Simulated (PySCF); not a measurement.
A species of formula C6H13PS has this rotational fingerprint, computed with PBE0/pcSseg-1 in PySCF (dipole) on a GFN2-xTB geometry, gas phase:

```
Rotational constants : A = 3005, B = 715.0, C = 669.7 MHz
Dipole components    : |μa| = 0.65 D, |μb| = 0.32 D, |μc| = 0.56 D
Inertial defect      : -120.33 u·Å²
κ                    : -0.96
```

Problem. Which candidate fits, each taken in the one conformer that was computed?
A. `[CH2:1]=[CH:2][P@@:3]([CH3:4])(=[S:5])[CH:6]([CH3:7])[CH3:8]` with C1–C2–P3–C4 -127°, C2–P3–C6–C7 -68°
B. `[CH3:1][S:2][CH2:3][PH:4][CH:5]1[CH2:6][CH2:7][CH2:8]1` with C1–S2–C3–P4 64°, S2–C3–P4–C5 75°, C3–P4–C5–C6 60°, P4–C5–C6–C7 132°, C5–C6–C7–C8 -12°, C6–C7–C8–C5 12°, P4–C5–C8–C7 -134°
C. `[CH3:1][CH:2]([CH3:3])[C@@H:4]1[CH2:5][CH2:6][P@@H:7]1=[S:8]` with C1–C2–C4–C5 176°, C2–C4–C5–C6 -105°, C4–C5–C6–P7 -16°, C5–C6–P7–S8 145°, C2–C4–P7–C6 107°
D. `[CH3:1][C@@H:2]1[CH2:3][CH2:4][CH2:5][CH2:6][P@H:7]1=[S:8]` with C1–C2–C3–C4 179°, C2–C3–C4–C5 67°, C3–C4–C5–C6 -65°, C4–C5–C6–P7 58°
E. `[CH3:1][P:2]1(=[S:3])[CH2:4][CH2:5][CH2:6][CH2:7][CH2:8]1` with C1–P2–C4–C5 66°, P2–C4–C5–C6 57°, C4–C5–C6–C7 -66°, C5–C6–C7–C8 66°
F. `[CH2:1]=[CH:2][CH2:3][P@@:4]([CH3:5])(=[S:6])[CH2:7][CH3:8]` with C1–C2–C3–P4 113°, C2–C3–P4–C5 -66°, C3–P4–C7–C8 -74°

Solution. B. It is CSCPC1CCC1, a near-prolate asymmetric top, point group C1. The candidates at the same level (rigid rotor, commonest isotopes):

```csv
SMILES,A (MHz),B (MHz),C (MHz),μa (D),μb (D),μc (D),Δ (u·Å²),point group,rotor
C=C[P@@](C)(=S)C(C)C,1613,1174,1093,0.79,2.84,3.16,-281.55,C1,asymmetric top
CC(C)[C@@H]1CC[P@@H]1=S,1702,1322,946.5,3.10,2.96,0.89,-145.41,C1,asymmetric top
CP1(=S)CCCCC1,2397,1007,961.2,5.00,0.00,1.81,-187.12,Cs,near-prolate asymmetric top
CSCPC1CCC1,3005,715.0,669.7,0.65,0.32,0.56,-120.33,C1,near-prolate asymmetric top
C[C@@H]1CCCC[P@H]1=S,2102,1173,807.1,5.02,0.45,0.48,-45.36,C1,asymmetric top
C=CC[P@@](C)(=S)CC,1833,985.6,880.9,0.85,4.17,1.44,-214.78,C1,asymmetric top
```

`CP1(=S)CCCCC1` has C 44 % too high; `C=C[P@@](C)(=S)C(C)C` has B 64 % too high; `C=CC[P@@](C)(=S)CC` has A 39 % too low; `CC(C)[C@@H]1CC[P@@H]1=S` has B 85 % too high; `C[C@@H]1CCCC[P@H]1=S` has B 64 % too high. No structure here is proved a minimum.

Cost: 6 timed runs behind this (PBE0/pcSseg-1 NMR shielding; inputs of 21 atoms) took 41 s to 2.5 min of wall time each (median 97 s), on one thread of Arm Neoverse N1 or Arm Neoverse V1 (where recorded). Some hosts were shared with other jobs.
